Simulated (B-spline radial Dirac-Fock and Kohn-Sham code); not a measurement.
**How the binding energies of Mn⁴⁺ add up**

System: manganese as Mn⁴⁺, [Ar] 3d3, inside a Watson sphere of charge -4 and radius 2.4 Å (a model of the Madelung potential; inside it an electron's potential energy is raised by 24.0 eV); nuclear rms radius 3.7057 fm (A = 55).

Input of the calculation (task.json; shells as n, l, electrons):

```json
{"items": [{
  "Z": 25,
  "q": 4,
  "cfg": [[1, 0, 2], [2, 0, 2], [2, 1, 6], [3, 0, 2], [3, 1, 6], [3, 2, 3]],
  "A": 55,
  "rrms": 3.7057,
  "watson": [-4, 2.4],
  "do": ["binding"]
}]}
```

Command: `python xray_run.py task.json out`

The computed values come from a radial B-spline solver: multi-electron Dirac-Fock with separately optimised hole states, Breit and Lamb-shift corrections added in first order. No correlation. Energies are counted from the vacuum level.

All terms are in eV, carry their sign (relaxation lowers the binding energy) and add up to the binding energy; ⟨r⟩ is the mean radius of the orbital in the initial state.

```csv
subshell,−ε (Koopmans),relaxation,Gaunt,retardation,self-energy,vacuum polarisation,binding energy,⟨r⟩ (bohr)
K (1s),6638.0,-35.93,-7.29,0.44,-3.43,0.29,6592.1,0.061
L1 (2s),841.7,-13.23,-0.44,0.01,-0.33,0.03,827.7,0.277
L2 (2p1/2),722.2,-14.77,-0.84,0.08,0.05,0.00,706.7,0.244
L3 (2p3/2),711.6,-14.59,-0.57,0.09,0.02,0.00,696.5,0.247
M1 (3s),139.3,-2.26,-0.05,0.00,-0.05,0.00,137.0,0.833
M2 (3p1/2),101.4,-2.16,-0.09,0.01,0.01,0.00,99.17,0.868
M3 (3p3/2),99.97,-2.11,-0.05,0.01,0.00,0.00,97.82,0.876
"M4,5 (3d)",47.66,-1.74,0.01,0.00,0.00,0.00,45.93,0.963
```

For the deepest level, K (1s), the Breit terms make up -0.104 % of the binding energy, QED -0.048 % and orbital relaxation -0.545 %.

Spin-orbit splittings: 2p 10.17 eV, 3p 1.35 eV.
